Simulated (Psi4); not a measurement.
H6Ga2, singlet, at the geometry of the source list; B3LYP/6-31G (Psi4).

Here is a job for Psi4.
```
memory 2 GB

molecule {
0 1
Ga    1.31930000   -0.00000000    0.00000000
Ga   -1.31930000   -0.00000000    0.00000000
H     0.00000000    1.25700000   -0.00000000
H     2.04980000    0.00000000    1.36690000
H     2.04980000    0.00000000   -1.36690000
H     0.00000000   -1.25700000   -0.00000000
H    -2.04980000    0.00000000    1.36690000
H    -2.04980000    0.00000000   -1.36690000
}

set {
  basis 6-31g
}

energy('b3lyp')
print_variables()
```

What the program printed (banner, timings and long lists left out):

```
   => Loading Basis Set <=

    Name: 6-31G
    Role: ORBITAL
    Keyword: BASIS

         ---------------------------------------------------------
                                   SCF
               by Justin Turney, Rob Parrish, Andy Simmonett
                          and Daniel G. A. Smith
                              RKS Reference
         ---------------------------------------------------------

  ==> Geometry <==

    Molecular point group: d2h
    Full point group: D2h

    Geometry (in Angstrom), charge = 0, multiplicity = 1:

       Center              X                  Y                   Z               Mass
    ------------   -----------------  -----------------  -----------------  -----------------
         GA           1.319300000000     0.000000000000     0.000000000000    68.925573500000
         GA          -1.319300000000    -0.000000000000     0.000000000000    68.925573500000
         H           -0.000000000000     1.257000000000     0.000000000000     1.007825032230
         H            2.049800000000     0.000000000000     1.366900000000     1.007825032230
         H            2.049800000000     0.000000000000    -1.366900000000     1.007825032230
         H            0.000000000000    -1.257000000000     0.000000000000     1.007825032230
         H           -2.049800000000    -0.000000000000     1.366900000000     1.007825032230
         H           -2.049800000000    -0.000000000000    -1.366900000000     1.007825032230

  Running in d2h symmetry.

  Rotational constants: A =      1.57298  B =      0.06482  C =      0.06376 [cm^-1]
  Rotational constants: A =  47156.89330  B =   1943.31534  C =   1911.36387 [MHz]
  Nuclear repulsion =  291.726939559027755

  Charge       = 0
  Multiplicity = 1
  Electrons    = 68
  Nalpha       = 34
  Nbeta        = 34

  ==> Algorithm <==

  SCF Algorithm Type is DF.
  DIIS enabled.
  MOM disabled.
  Fractional occupation disabled.
  Guess Type is SAD.
  Energy threshold   = 1.00e-06
  Density threshold  = 1.00e-06
  Integral threshold = 1.00e-12

  ==> Primary Basis <==

  Basis Set: 6-31G
    Blend: 6-31G
    Number of shells: 34
    Number of basis functions: 70
    Number of Cartesian functions: 70
    Spherical Harmonics?: false
    Max angular momentum: 2

  ==> DFT Potential <==

   => LibXC <=

    Version 7.1.2
    S. Lehtola, C. Steigemann, M. J. T. Oliveira, and M. A. L. Marques,  SoftwareX 7, 1–5 (2018) (10.1016/j.softx.2017.11.002)

   => Composite Functional: B3LYP <=

    B3LYP Hyb-GGA Exchange-Correlation Functional

    P. J. Stephens, F. J. Devlin, C. F. Chabalowski, and M. J. Frisch,  J. Phys. Chem. 98, 11623 (1994) (10.1021/j100096a001)

    Deriv               =              1
    GGA                 =           TRUE
    Meta                =          FALSE

    Exchange Hybrid     =           TRUE
    MP2 Hybrid          =          FALSE

   => Exchange Functionals <=

    0.0800   Slater exchange
    0.7200         Becke 88

   => Exact (HF) Exchange <=

    0.2000               HF

   => Correlation Functionals <=

    0.1900   Vosko, Wilk & Nusair (VWN5_RPA)
    0.8100   Lee, Yang & Parr

   => LibXC Density Thresholds  <==

    XC_HYB_GGA_XC_B3LYP:  1.00E-15

   => Molecular Quadrature <=

    Radial Scheme          =       TREUTLER
    Pruning Scheme         =           NONE
    Nuclear Scheme         =       TREUTLER

    Blocking Scheme        =         OCTREE
    BS radius alpha        =              1
    Pruning alpha          =              1
    Radial Points          =             75
    Spherical Points       =            302
    Total Points           =         173926
    Total Blocks           =           1328
    Max Points             =            256
    Max Functions          =             65
    Weights Tolerance      =       1.00E-15

   => Loading Basis Set <=

    Name: (6-31G AUX)
    Role: JKFIT
    Keyword: DF_BASIS_SCF

  ==> Integral Setup <==

[...]

   -------------------------
    Irrep   Nso     Nmo
   -------------------------
     Ag        19      19
     B1g        6       6
     B2g        8       8
     B3g        2       2
     Au         2       2
     B1u        8       8
     B2u        8       8
     B3u       17      17
   -------------------------
    Total      70      70
   -------------------------

  ==> Iterations <==

                           Total Energy        Delta E     RMS |[F,P]|

   @DF-RKS iter SAD: -3846.11427417115647   -3.84611e+03   0.00000e+00
    Occupation by irrep:
             Ag   B1g   B2g   B3g    Au   B1u   B2u   B3u
    DOCC [    10,    3,    4,    0,    0,    4,    4,    9 ]
    NA   [    10,    3,    4,    0,    0,    4,    4,    9 ]
    NB   [    10,    3,    4,    0,    0,    4,    4,    9 ]

   @DF-RKS iter   1: -3848.48801598967702   -2.37374e+00   1.47095e-01 ADIIS
    Occupation by irrep:
             Ag   B1g   B2g   B3g    Au   B1u   B2u   B3u
    DOCC [     9,    3,    4,    1,    1,    4,    4,    8 ]
    NA   [     9,    3,    4,    1,    1,    4,    4,    8 ]
    NB   [     9,    3,    4,    1,    1,    4,    4,    8 ]

   @DF-RKS iter   2: -3750.89069707323597    9.75973e+01   3.73281e-01 ADIIS
   @DF-RKS iter   3: -3849.61147973162861   -9.87208e+01   1.43199e-01 ADIIS
   @DF-RKS iter   4: -3852.41925657181855   -2.80778e+00   2.21222e-02 ADIIS/DIIS
   @DF-RKS iter   5: -3852.47856366787028   -5.93071e-02   7.26008e-03 ADIIS/DIIS
   @DF-RKS iter   6: -3852.48560061126773   -7.03694e-03   6.09326e-04 ADIIS/DIIS
   @DF-RKS iter   7: -3852.48564984398126   -4.92327e-05   1.03271e-05 DIIS
   @DF-RKS iter   8: -3852.48564993468926   -9.07080e-08   1.26908e-06 DIIS
   @DF-RKS iter   9: -3852.48564993605078   -1.36151e-09   1.55882e-07 DIIS
  Energy and wave function converged.

  ==> Post-Iterations <==

   Electrons on quadrature grid:
      Ntotal   =   67.9999705609 ; deviation = -2.944e-05

    Orbital Energies [Eh]
    ---------------------

    Doubly Occupied:

[...]
       4B2g   -0.311548

    Virtual:

[...]
    Final Occupation by Irrep:
             Ag   B1g   B2g   B3g    Au   B1u   B2u   B3u
    DOCC [     9,    3,    4,    1,    1,    4,    4,    8 ]
    NA   [     9,    3,    4,    1,    1,    4,    4,    8 ]
    NB   [     9,    3,    4,    1,    1,    4,    4,    8 ]

  @DF-RKS Final Energy: -3852.48564993605078

   => Energetics <=

    Nuclear Repulsion Energy =            291.7269395590277554
    One-Electron Energy =               -5953.1969869723325246
    Two-Electron Energy =                1931.6436126518792662
    DFT Exchange-Correlation Energy =    -122.6592151746249044
    Empirical Dispersion Energy =           0.0000000000000000
    VV10 Nonlocal Energy =                  0.0000000000000000
    Total Energy =                      -3852.4856499360507769

Computation Completed

Properties will be evaluated at   0.000000,   0.000000,   0.000000 [a0]

Properties computed using the SCF density matrix

 Multipole Moments:

 ------------------------------------------------------------------------------------
     Multipole            Electronic (a.u.)      Nuclear  (a.u.)        Total (a.u.)
 ------------------------------------------------------------------------------------

 L = 1.  Multiply by 2.5417464519 to convert [e a0] to [Debye]
 Dipole X            :          0.0000000            0.0000000            0.0000000
 Dipole Y            :          0.0000000           -0.0000000           -0.0000000
 Dipole Z            :          0.0000000            0.0000000            0.0000000
 Magnitude           :                                                    0.0000000

 ------------------------------------------------------------------------------------

  Variable Map:
  ----------------------------------------------------------------------------
[...]
  Array Variable Map:
  ----------------------------------------------------------------------------
[...]
[...]
```
